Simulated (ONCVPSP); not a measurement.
# Sm (Z = 62): ONCV pseudisation with PBE, scalar-relativistic reference atom.

The input file (ONCVPSP 4.0.1):

```
# ATOM AND REFERENCE CONFIGURATION
# atsym  z   nc   nv     iexc    psfile
  Sm 62.00   10    5        4      upf
#
#   n    l    f
    1    0    2.00
    2    0    2.00
    2    1    6.00
    3    0    2.00
    3    1    6.00
    3    2   10.00
    4    0    2.00
    4    1    6.00
    4    2   10.00
    4    3    5.00
    5    0    2.00
    5    1    6.00
    5    2    1.00
    6    0    1.75
    6    1    0.25
#
# PSEUDOPOTENTIAL AND OPTIMIZATION
# lmax
    2
#
#   l,   rc,      ep,       ncon, nbas, qcut
    0    1.75    0.00    4    7    6.10
    1    2.60    0.00    4    7    6.10
    2    2.65    0.00    5    8    3.70
#
# LOCAL POTENTIAL
# lloc, lpopt,  rc(5),   dvloc0
    4    5    1.10    3.00
#
# VANDERBILT-KLEINMAN-BYLANDER PROJECTORs
# l, nproj, debl
    0    2    1.80
    1    3    1.40
    2    1    2.40
#
# MODEL CORE CHARGE
# icmod, fcfact, rcfact
    3    2.00    1.20
#
# LOG DERIVATIVE ANALYSIS
# epsh1, epsh2, depsh
   -3.00    5.00    0.02
#
# OUTPUT GRID
# rlmax, drl
    6.00    0.01
#
# TEST CONFIGURATIONS
# ncnf
    4
# nvcnf
#   n    l    f
    5
    5    0    2.00
    5    1    6.00
    5    2    1.00
    6    0    2.00
    6    1    0.00
#
    5
    5    0    2.00
    5    1    6.00
    5    2    1.00
    6    0    1.00
    6    1    0.00
#
    5
    5    0    2.00
    5    1    6.00
    5    2    1.00
    6    0    0.00
    6    1    0.00
#
    5
    5    0    2.00
    5    1    6.00
    5    2    1.00
    6    0    1.00
    6    1    1.00
#
```

Command:

```bash
oncvpsp.x < Sm.dat > Sm.out
```

The program printed (shortened: citation, most of the input echo, consistency checks and plot data are left out):

```
ONCVPSP  (Optimized Norm-Conservinng Vanderbilt PSeudopotential)
scalar-relativistic version 4.0.1

#   n    l    f        energy (Ha)
    1    0    2.00    -1.7157052E+03
    2    0    2.00    -2.8057936E+02
    2    1    6.00    -2.5029563E+02
    3    0    2.00    -6.1705747E+01
    3    1    6.00    -5.2240681E+01
    3    2   10.00    -3.9431504E+01
    4    0    2.00    -1.2476189E+01
    4    1    6.00    -9.3607436E+00
    4    2   10.00    -4.9894150E+00
    4    3    5.00    -3.0432022E-01
    5    0    2.00    -1.7286840E+00
    5    1    6.00    -9.6713033E-01
    5    2    1.00    -1.1017311E-01
    6    0    1.75    -1.5365902E-01
    6    1    0.25    -5.4721813E-02

Reference configufation results
  iterations    34
  all-electron total energy (Ha)   -1.04270795D+04

Begin loop to  construct optimized pseudo wave functions
and semi-local pseudopoentials for all angular momenta

Calculating optimized projector #   1

 for l=   0

    Fraction of norm inside rc  0.807049
    Optimizing pswf for qcut=   6.09 a_B^-1,  ecut=  18.57 Ha
    Residual kinetic energy error=  6.43D-05 Ha
 ERROR pspot:  first pseudo wave function has node,          program will stop
 ERROR pspot: try changing psp parameters for this l
```

The run stopped because the optimised pseudo-wave of the first projector has a node, so the radial equation cannot be inverted for a potential.

The run took about 0.31 s on one core of a shared server CPU.
